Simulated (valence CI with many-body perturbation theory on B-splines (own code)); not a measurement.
**Hyperfine factors and g values of Cf L**

Computed by relativistic CI+MBPT: three valence electrons over a frozen Dirac-Fock core [Kr] 4d10, radial functions for each j: 7 s, 7 p, 7 d, 7 f, 4 g, 2 h, with the one-electron correlation potential Σ1, the two-electron term Σ2, the three-electron term Σ3, Breit, model QED; selected CI, second order for the rest, scaled by the run's own slope (own B-spline code, finite nucleus).

No measured spectrum was set against this ion. As an estimate, large intervals hold to a few tenths of a per cent, small ones and those within an open d or f shell to about a per cent. The list stops below the first excitations out of the core.

A/g_I is the dipole constant over the nuclear g factor μ/I (μ in nuclear magnetons, uniformly magnetised nucleus), B/Q the quadrupole constant per barn. Both hold the static response of the core; the bare values leave it out. Large factors of s and p1/2 electrons are usually good to 5 to 10 %; those of open d and f shells near neutrality can be off by tens of per cent, and small factors of p3/2, d and f electrons come from cancelling terms and can be off by a factor of two or in sign, in half-filled shells by more. B is blank for J = 1/2, where it vanishes, and for nearly pure S terms. Energies count from the lowest level.

Levels are named by their leading jj configuration (3d3/2^4 stands for four electrons in 3d with j = 3/2), which in mixed levels can hold well under half, so a name can repeat and another be missing. Letters in brackets count levels of one name in rising energy.

```csv
Level,E (cm⁻¹),g,A/g_I (MHz),A/g_I bare,B/Q (MHz/b),B/Q bare
(4f5/2^3) J=9/2,0,0.810,16800,16500,2050,1900
(4f5/2^3) J=3/2,64693,0.794,17000,16600,-1060,-972
(4f5/2^3) J=5/2,106100,0.798,16900,16500,1530,1420
(4f5/2^2 4f7/2) J=11/2 [a],154070,0.975,12500,12700,5690,5120
(4f5/2^2 4f7/2) J=9/2 [a],188290,0.992,12500,12800,-5520,-5080
(4f5/2^2 4f7/2) J=13/2,210130,1.004,12200,12500,18000,16400
(4f5/2^2 4f7/2) J=5/2 [a],212480,0.990,11800,12000,-11200,-10300
(4f5/2^2 4f7/2) J=3/2 [a],214860,1.274,5420,6620,-6210,-5790
(4f5/2^2 4f7/2) J=7/2 [a],215930,0.989,12500,12800,-12800,-11700
(4f5/2^2 4f7/2) J=15/2,240940,1.022,12000,12400,30800,28000
(4f5/2^2 4f7/2) J=7/2 [b],244720,1.061,10000,10400,5940,5310
(4f5/2^2 4f7/2) J=1/2,264690,0.237,35500,33800,,
(4f5/2^2 4f7/2) J=5/2 [b],265190,1.092,10100,10700,12100,11100
(4f5/2^2 4f7/2) J=3/2 [b],265840,1.045,11500,12000,4190,3910
(4f5/2^2 4f7/2) J=11/2 [b],267480,1.038,11100,11600,11900,10700
(4f5/2^2 4f7/2) J=9/2 [b],288760,1.072,10200,10800,12900,11700
(4f5/2 4f7/2^2) J=13/2 [a],336370,1.042,10300,10700,13300,12000
(4f5/2 4f7/2^2) J=9/2 [a],369090,1.070,10400,10900,-8440,-7640
(4f5/2 4f7/2^2) J=7/2 [a],374280,1.145,7920,8620,3390,3030
(4f5/2 4f7/2^2) J=15/2,376820,1.073,9990,10500,23100,20900
(4f5/2 4f7/2^2) J=11/2 [a],379540,1.088,9150,9630,2490,2110
(4f5/2 4f7/2^2) J=7/2 [b],387920,1.174,8150,9050,10800,9820
(4f5/2 4f7/2^2) J=3/2 [a],389850,1.277,3400,4380,-2220,-1950
(4f5/2 4f7/2^2) J=5/2 [a],409160,1.170,7330,8110,-13300,-12200
(4f5/2 4f7/2^2) J=9/2 [b],412470,1.089,8770,9220,8970,8130
(4f5/2 4f7/2^2) J=1/2,426030,0.411,28400,27000,,
(4f5/2 4f7/2^2) J=11/2 [b],426150,1.089,9960,10600,3690,3320
(4f5/2 4f7/2^2) J=13/2 [b],432820,1.050,10700,11200,16000,14600
(4f5/2 4f7/2^2) J=17/2,440590,1.051,10500,10900,42700,38900
(4f5/2 4f7/2^2) J=3/2 [b],444620,1.001,12000,12300,11100,10000
(4f5/2 4f7/2^2) J=5/2 [b],457060,0.979,13300,13600,-884,-705
(4f5/2 4f7/2^2) J=7/2 [c],482040,1.126,6210,6580,31100,28300
(4f5/2 4f7/2^2) J=9/2 [c],495960,1.080,10300,10900,6460,5950
(4f5/2 4f7/2^2) J=7/2 [d],516910,1.060,11400,11900,8060,7360
(4f7/2^3) J=15/2,532610,1.090,8640,9070,20200,18300
(4f7/2^3) J=9/2,561990,1.108,8560,9100,-7070,-6340
(4f5/2 4f7/2^2) J=5/2 [c],579890,1.048,12100,12700,23400,21200
(4f7/2^3) J=11/2,583850,1.116,8330,8890,3810,3480
(4f7/2^3) J=3/2,586070,1.099,8460,8920,-13300,-12100
(4f7/2^3) J=5/2,676770,0.956,11700,11600,26300,23900
```

Timing: the run behind this took 45 s (wall time) on one thread of Intel Xeon at 2.3 GHz. The host was shared with other jobs.
